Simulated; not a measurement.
Spin polarisation of the 7p1 shell in neutral lawrencium. Start: [Rn] 5f14 7s2 7p(up 0.5, down 0.5); electrons of 7p are moved from spin down to spin up, other shells keep equal spins. Calculated with a radial shooting solver on a logarithmic mesh with Libxc functionals: scalar-relativistic Kohn-Sham, r2SCAN, spin-polarised, spherical densities, finite nucleus; meta-GGA in the generalised Kohn-Sham scheme; Fermi nuclear charge, rms radius of each element as measured or else 0.836 A^(1/3) + 0.57 fm.

moment (Bohr magnetons)  E - E(0) (eV)  e(7p up) (eV)  e(7p down) (eV)  7s down minus up (eV)  5f down minus up (eV)
0                                0.000         -1.891           -1.891                 0.000                  0.000
0.25                            -0.013         -1.989           -1.776                  0.087                  0.004
0.5                             -0.054         -2.073           -1.634                  0.174                  0.008
0.75                            -0.124         -2.145           -1.437                  0.261                  0.012
1                               -0.238         -2.209           -1.037                  0.364                  0.015

At moment 1 the spin-polarisation energy is -0.238 eV and the 7p exchange splitting 1.173 eV, that is 1.173 eV per Bohr magneton; E = -I m^2/4 would give I = 0.954 eV.

Timing: 5 timed runs behind this needed 0.34 to 0.38 s of wall time each (median 0.35 s), on one thread (processor not recorded).
